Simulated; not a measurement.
Cf3+, 95 electrons, occupied as [Rn] 5f7.25 7p1.75 (fractional occupations, a model configuration).

Method: scalar-relativistic Kohn-Sham, PBE, spin-unpolarised, spherical densities, finite nucleus; Fermi nuclear charge, rms radius 5.84 fm (estimated from 0.836 A^(1/3) + 0.57 fm); computed with a radial shooting solver on a logarithmic mesh with Libxc functionals.

Energy parts (Ry):
| part | energy |
|---|---|
| total | -65819.9479 |
| kinetic | 79564.0665 |
| electron-nucleus | -168290.3246 |
| Hartree | 23962.1846 |
| exchange-correlation | -1055.8743 |

Orbitals (lengths in bohr, moments of r in powers of bohr; r(max) is where P^2 peaks; r(90%) holds 90 % of the orbital's charge):
\begin{tabular}{lrrrrr}
orbital & occ. & eigenvalue (Ry) & <1/r> & r(max) & r(90%) \\ \hline
1s & 2 & -9961.453 & 138.0 & 0.007212 & 0.0231 \\
2s & 2 & -1912.045 & 32.58 & 0.04370 & 0.0815 \\
2p & 6 & -1551.920 & 26.21 & 0.03806 & 0.0809 \\
3s & 2 & -495.0153 & 11.93 & 0.1242 & 0.198 \\
3p & 6 & -396.4804 & 10.17 & 0.1286 & 0.210 \\
3d & 10 & -319.0141 & 9.355 & 0.1055 & 0.198 \\
4s & 2 & -133.1934 & 5.229 & 0.2757 & 0.413 \\
4p & 6 & -101.0777 & 4.521 & 0.2978 & 0.453 \\
4d & 10 & -71.58205 & 4.080 & 0.3003 & 0.479 \\
4f & 14 & -41.38188 & 3.742 & 0.2576 & 0.485 \\
5s & 2 & -32.97673 & 2.410 & 0.5634 & 0.829 \\
5p & 6 & -22.72587 & 2.060 & 0.6290 & 0.944 \\
5d & 10 & -12.69367 & 1.734 & 0.7018 & 1.11 \\
5f & 7.25 & -3.46458 & 1.237 & 0.8506 & 1.64 \\
6s & 2 & -7.16210 & 1.056 & 1.169 & 1.78 \\
6p & 6 & -4.57030 & 0.8476 & 1.390 & 2.18 \\
7p & 1.75 & -1.53263 & 0.3603 & 3.283 & 4.88 \\
\end{tabular}

The highest occupied level is 7p at -20.853 eV. The electron density at the nucleus is 1.149e+07 e/bohr^3 (large components only). The density falls to 0.001 e/bohr^3 at r = 4.74 bohr.

The run behind this took 0.23 s of wall time on one thread (processor not recorded).
